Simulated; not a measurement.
An input meant for the cluster Cs₂H₃⁻ (charge -1, singlet).

```yaml
crystal:
  periodic: [false, false, false]
  atoms:
    - {symbol: Cs, position_ang: [1.132387, 0.795389, 1.650452]}
    - {symbol: Cs, position_ang: [2.238400, -1.704944, -1.852997]}
    - {symbol: H, position_ang: [-1.520460, 0.460323, 0.193724]}
    - {symbol: H, position_ang: [-2.009544, 0.837109, 0.648164]}
    - {symbol: H, position_ang: [0.159208, -0.387868, -0.639333]}
basis:
  gaussian: {orbitals: def2-SVP}
total_charge: -1
hamiltonian: {xc: {name: B3LYP}}
charge: 1
```

```sh
$ dft run in.yaml --threads 4 --pin off --events-out ev --progress --plain --max-ram 3916MiB
```

Q: Predict how the program answers.

A: The input was rejected before any iteration. The input holds a key that doesn't belong there (the charge goes under total_charge).
```
Error: YAML parse error: error: line 13 column 1: unknown field `charge`, expected one of crystal, accuracy, basis, kpoints, hamiltonian, magnetization, projection, total_charge, correlation, batch, efield, external_charges, scf, relax, neb, saddle, md, ramp, phonons, dielectric, real_time, elastic, magnetic_configurations, gw, evaluate, workflow, output, checkpoint, execution
11 | total_charge: -1
12 | hamiltonian: {xc: {name: B3LYP}}
13 | charge: 1
```

Run time: the run behind this (5 atoms in its input) lasted 0.05 s of wall time on 4 threads of AMD EPYC 9R45. The host was shared with other jobs. The program was a development build.
